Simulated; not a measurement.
Values are calculated unless marked as measured or tabulated.
All-electron atom: the einsteinium ion Es+ in [Rn] 5f9 6d1 7s2 (not the ground configuration). Level of theory: Dirac Kohn-Sham, LDA (Slater exchange, Perdew-Wang correlation), spin-unpolarised, spherical densities, finite nucleus; open shells fill j = l - 1/2 first; Fermi nuclear charge, rms radius 5.85 fm (estimated from 0.836 A^(1/3) + 0.57 fm) (a radial shooting solver on a logarithmic mesh with Libxc functionals).

X-ray form factor f0, the Fourier transform of the density (f0(0) = 98):

sin(theta)/lambda (1/angstrom)  f0 (electrons)
0.05                                    96.647
0.1                                     93.169
0.15                                    88.674
0.2                                     83.929
0.25                                    79.247
0.3                                     74.750
0.4                                     66.603
0.5                                     59.778
0.6                                     54.137
0.8                                     45.374
1                                       38.822
1.25                                    32.540
1.5                                     27.515
2                                       20.040

The run behind this needed 0.26 s of wall time on one thread (processor not recorded).
